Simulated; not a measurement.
Results of a calculation; reference values are marked as such.
No33+, configuration [Xe] 4f14 5d1 (the NIST ground configuration). Level of theory: Dirac Kohn-Sham, BLYP, spin-unpolarised, spherical densities, finite nucleus; open shells fill j = l - 1/2 first; Fermi nuclear charge, rms radius 5.9 fm (estimated from 0.836 A^(1/3) + 0.57 fm) (a radial shooting solver on a logarithmic mesh with Libxc functionals).

Normalised radial functions P(r) = r R(r) (large component), r in bohr:

```
   r/bohr * 4d5/2, o 5s1/2, + 5p3/2 (the largest magnitude, 2.03, reaches the edge; | marks zero, & curves that meet)
0.0007295                             &  o
  0.00108                             &  o
 0.001611                             &   o
 0.002384                             &    o
 0.003528                             *+   o
 0.005221                             *+   o
 0.007788                             * +o
  0.01153                             |&  +
  0.01706                          o  | *   +
  0.02525                      o      |   *  +
  0.03766                       o     |     + *
  0.05574                             +o            *
  0.08249                     +       |        o       *
   0.1221                      +      |    o  *
   0.1821                * o          |      +
   0.2695  *                 o        |           +
   0.3989         *           +       |               o
   0.5903       +               *     |                    o
   0.8806                   +        *|     o
    1.303                            +&
    1.929                             &
```

4d5/2: eigenvalue -2010.4 eV, 1 radial node at r = 0.146 bohr, <r> = 0.306 bohr, 90 % of the charge inside 0.449 bohr. 5s1/2: eigenvalue -1384.6 eV, 4 radial nodes at r = 0.0126, 0.0535, 0.139, 0.312 bohr, <r> = 0.517 bohr, 90 % of the charge inside 0.721 bohr. 5p3/2: eigenvalue -1162.3 eV, 3 radial nodes at r = 0.0548, 0.153, 0.352 bohr, <r> = 0.583 bohr, 90 % of the charge inside 0.816 bohr.

Time and hardware: the calculation behind this took 0.15 s (wall time) on one thread (processor not recorded).
